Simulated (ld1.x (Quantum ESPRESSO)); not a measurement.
## Plane-wave convergence, TM potential for gallium (Ga)

```json
{
  "Element": "gallium",
  "Generator": "ld1.x (Quantum ESPRESSO) 7.5",
  "Type": "norm-conserving Troullier–Martins (Kleinman–Bylander form)",
  "Functional": "PBEsol",
  "Relativity": "fully relativistic",
  "Frozen core": "[Ar]",
  "Valence charge": "13",
  "Reference configuration": "3d10 4s1 4p2",
  "Partial waves": "4s (bound): rc 1.70 bohr; 4p (bound): rc 1.90 bohr; 3d (bound): rc 1.10 bohr",
  "Local potential": "the d channel",
  "Core correction": "none"
}
```

Open shells are filled in proportion to 2j + 1 (rel_dist='average').

The pseudo-atom Hamiltonian at the reference potential is diagonalised in spherical Bessel functions j_l(qr) that vanish at 20 bohr, with q² up to the cutoff. All-electron valence levels (Ry): 4s -0.7390, 4p1/2 -0.2532, 4p3/2 -0.2433, 3d3/2 -1.5669, 3d5/2 -1.5329.

Q: How do the lowest levels (Ry) of each channel move with the cutoff, and are there ghosts?

A:

```json
{"cutoff (Ry)": "8", "s #1": "-0.9224", "s #2": "-0.5377", "p1/2 #1": "-0.2511", "p1/2 #2": "0.0222", "p3/2 #1": "-0.2413", "p3/2 #2": "0.0231", "d3/2 #1": "0.0456", "d5/2 #1": "0.0456", "d5/2 #2": "0.1204", "f #1": "0.1039", "f #2": "0.2263", "Σ f·Δε (mRy)": "16107.5"}
{"cutoff (Ry)": "15", "s #1": "-6.9735", "s #2": "-0.7333", "p1/2 #1": "-0.2528", "p1/2 #2": "0.0221", "p3/2 #1": "-0.2430", "p3/2 #2": "0.0230", "d3/2 #1": "0.0447", "d5/2 #1": "0.0447", "d5/2 #2": "0.1170", "f #1": "0.1039", "f #2": "0.2263", "Σ f·Δε (mRy)": "15917.0"}
{"cutoff (Ry)": "25", "s #1": "-16.6632", "s #2": "-0.7359", "p1/2 #1": "-0.2534", "p1/2 #2": "0.0221", "p3/2 #1": "-0.2435", "p3/2 #2": "0.0230", "d3/2 #1": "0.0434", "d5/2 #1": "0.0434", "d5/2 #2": "0.1128", "f #1": "0.1039", "f #2": "0.2263", "Σ f·Δε (mRy)": "15901.9"}
{"cutoff (Ry)": "35", "s #1": "-23.0586", "s #2": "-0.7385", "p1/2 #1": "-2.5582", "p1/2 #2": "-0.2532", "p3/2 #1": "-2.9333", "p3/2 #2": "-0.2432", "d3/2 #1": "0.0416", "d5/2 #1": "0.0416", "d5/2 #2": "0.1071", "f #1": "0.1039", "f #2": "0.2263", "Σ f·Δε (mRy)": "15880.7"}
{"cutoff (Ry)": "50", "s #1": "-28.0175", "s #2": "-0.7389", "p1/2 #1": "-6.5606", "p1/2 #2": "-0.2532", "p3/2 #1": "-6.8996", "p3/2 #2": "-0.2433", "d3/2 #1": "0.0273", "d5/2 #1": "0.0273", "d5/2 #2": "0.0812", "f #1": "0.1039", "f #2": "0.2263", "Σ f·Δε (mRy)": "15736.9"}
{"cutoff (Ry)": "70", "s #1": "-30.4507", "s #2": "-0.7390", "p1/2 #1": "-9.7664", "p1/2 #2": "-0.2532", "p3/2 #1": "-10.0788", "p3/2 #2": "-0.2433", "d3/2 #1": "-0.2608", "d5/2 #1": "-0.2608", "d5/2 #2": "0.0525", "f #1": "0.1039", "f #2": "0.2263", "Σ f·Δε (mRy)": "12855.7"}
{"cutoff (Ry)": "100", "s #1": "-31.6728", "s #2": "-0.7390", "p1/2 #1": "-12.0595", "p1/2 #2": "-0.2532", "p3/2 #1": "-12.3521", "p3/2 #2": "-0.2433", "d3/2 #1": "-1.0142", "d5/2 #1": "-1.0142", "d5/2 #2": "0.0492", "f #1": "0.1039", "f #2": "0.2263", "Σ f·Δε (mRy)": "5321.8"}
{"cutoff (Ry)": "140", "s #1": "-31.9323", "s #2": "-0.7390", "p1/2 #1": "-12.7413", "p1/2 #2": "-0.2532", "p3/2 #1": "-13.0189", "p3/2 #2": "-0.2433", "d3/2 #1": "-1.4722", "d5/2 #1": "-1.4722", "d5/2 #2": "0.0485", "f #1": "0.1039", "f #2": "0.2263", "Σ f·Δε (mRy)": "742.5"}
{"cutoff (Ry)": "180", "s #1": "-31.9374", "s #2": "-0.7390", "p1/2 #1": "-12.8312", "p1/2 #2": "-0.2532", "p3/2 #1": "-13.1061", "p3/2 #2": "-0.2433", "d3/2 #1": "-1.5408", "d5/2 #1": "-1.5408", "d5/2 #2": "0.0484", "f #1": "0.1039", "f #2": "0.2263", "Σ f·Δε (mRy)": "56.4"}
{"cutoff (Ry)": "260", "s #1": "-31.9428", "s #2": "-0.7390", "p1/2 #1": "-12.8353", "p1/2 #2": "-0.2532", "p3/2 #1": "-13.1101", "p3/2 #2": "-0.2433", "d3/2 #1": "-1.5460", "d5/2 #1": "-1.5460", "d5/2 #2": "0.0484", "f #1": "0.1039", "f #2": "0.2263", "Σ f·Δε (mRy)": "3.6"}
{"cutoff (Ry)": "400", "s #1": "-31.9441", "s #2": "-0.7390", "p1/2 #1": "-12.8369", "p1/2 #2": "-0.2532", "p3/2 #1": "-13.1117", "p3/2 #2": "-0.2433", "d3/2 #1": "-1.5464", "d5/2 #1": "-1.5464", "d5/2 #2": "0.0484", "f #1": "0.1039", "f #2": "0.2263", "Σ f·Δε (mRy)": "0.0"}
```

Result: ghost states, extra bound levels that the all-electron valence spectrum of the same l lacks: s at -434.6 eV, p3/2 at -178.4 eV, p1/2 at -174.7 eV (a true bound ghost makes a file unfit for plane-wave use); 10 mRy is reached at 230 Ry and 1 mRy at over 300 Ry.

Note: ghost states, extra bound levels that the all-electron valence spectrum of the same l lacks: s at -434.6 eV, p3/2 at -178.4 eV, p1/2 at -174.7 eV. A true bound ghost makes a file unfit for plane-wave use. The potential misses its own reference levels by up to 0.3 eV.

Timing: the calculation behind this needed 5 s of wall time on one thread (processor not recorded).
